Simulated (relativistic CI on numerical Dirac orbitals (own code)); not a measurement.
**Electric-dipole lines of Ts98+**

Computed by Dirac-Coulomb-Breit CI, KLI orbitals optimised for each configuration, QED by a radiative potential, unscaled Slater integrals (own radial code, finite nucleus).

CI space (outside the closed core [Ne]): 3s2 3p6 3d, 3s2 3p5 3d2, 3s 3p6 3d2, 3s2 3p6 4s, 3s2 3p6 4p, 3s2 3p6 4d, 3s2 3p5 3d 4s, 3s2 3p6 4f, 3s2 3p5 3d 4p, 3p6 3d3, 3p5 3d4, 3p5 3d3 4s. Double excitations out of closed p, d and f shells are left out; levels of such configurations are missing from the list, as are those of other unlisted configurations, and high levels can miss mixing partners. These lack a partner that the ground configuration has and come out too high: 3s2 3p5 3d 4p.

```csv
λ vac (Å),Lower,Upper,A (s⁻¹),log gf,S velocity/length
1.5742,3s2 3p6 3d 2D_3/2 [1],3s2 3p6 4f 2F°_5/2 [111],1.59e+15,0.55,0.97
1.6894,3s2 3p6 3d 2D_5/2 [7],3s2 3p6 4f 2F°_7/2 [112],1.59e+15,0.74,0.97
2.0430,3s2 3p6 3d 2D_3/2 [1],3s2 3p5 3d 4s 2D°_3/2 [72],3.61e+14,-0.04,0.95
2.0443,3s2 3p6 3d 2D_3/2 [1],3s2 3p5 3d 4s 2F°_5/2 [71],2.13e+14,-0.10,0.96
2.0488,3s2 3p6 3d 2D_5/2 [7],3s2 3p5 3d 4s 2F°_7/2 [81],2.87e+14,0.16,0.96
2.8599,3s2 3p6 3d 2D_3/2 [1],3s2 3p5 3d2 2D°_3/2 [34],4.55e+14,0.35,0.94
2.8633,3s2 3p6 3d 2D_5/2 [7],3s2 3p5 3d2 2P°_3/2 [45],3.01e+14,0.17,0.94
2.8715,3s2 3p6 3d 2D_5/2 [7],3s2 3p5 3d2 2F°_7/2 [44],2.83e+14,0.45,0.95
2.8765,3s2 3p6 3d 2D_5/2 [7],3s2 3p5 3d2 2D°_5/2 [43],2.93e+14,0.34,0.94
2.9372,3s2 3p5 3d2 2H°_11/2 [11],3s 3p6 3d2 2G_9/2 [49],3.06e+14,0.60,0.98
2.9416,3s2 3p5 3d2 2G°_7/2 [4],3s 3p6 3d2 2F_5/2 [36],3.37e+14,0.42,0.98
2.9416,3s2 3p5 3d2 4F°_5/2 [5],3s 3p6 3d2 2F_5/2 [36],1.34e+14,0.02,0.99
2.9432,3s2 3p5 3d2 4G°_11/2 [23],3s 3p6 3d2 4F_9/2 [61],3.04e+14,0.60,0.99
2.9451,3s2 3p5 3d2 4G°_9/2 [9],3s 3p6 3d2 4F_7/2 [46],3.00e+14,0.49,0.99
2.9466,3s2 3p5 3d2 4D°_3/2 [2],3s 3p6 3d2 4F_3/2 [35],1.90e+14,-0.01,0.99
2.9472,3s2 3p5 3d2 4F°_7/2 [10],3s 3p6 3d2 4F_5/2 [47],2.02e+14,0.20,0.99
2.9481,3s2 3p5 3d2 2P°_3/2 [6],3s 3p6 3d2 4P_1/2 [37],4.73e+14,0.09,0.99
10.331,3s2 3p6 3d 2D_5/2 [7],3s2 3p5 3d2 2D°_5/2 [30],1.54e+13,0.17,0.84
10.363,3s2 3p6 3d 2D_3/2 [1],3s2 3p5 3d2 2F°_5/2 [21],1.28e+13,0.09,0.85
10.425,3s2 3p6 3d 2D_3/2 [1],3s2 3p5 3d2 2D°_3/2 [20],1.20e+13,-0.11,0.83
```

Terms are leading LS components. Brackets give the number of a level in order of energy, since labels repeat. The list gives strong lines, with weight on those to low levels, among the lowest 200 of 570 levels, so that lines to higher ones, which can be the strongest, are missing. Levels whose partners in the same complex of configurations lie outside the list can be far off, and so can their lines. Rates are taken at the computed energies, electric ones in the length gauge. A velocity-to-length ratio far from 1 marks an uncertain rate.

At this charge energies of transitions that change n are usually good to better than 1 %, and those within a shell (Δn = 0) to a few per cent.

LS names give the leading component of a level, which can be under half, so a name can repeat, a term be missing and a line seem to break the LS rules.

Cost: the calculation behind this needed 0.51 s of wall time on one thread of Arm Neoverse V2. The host was shared with other jobs.
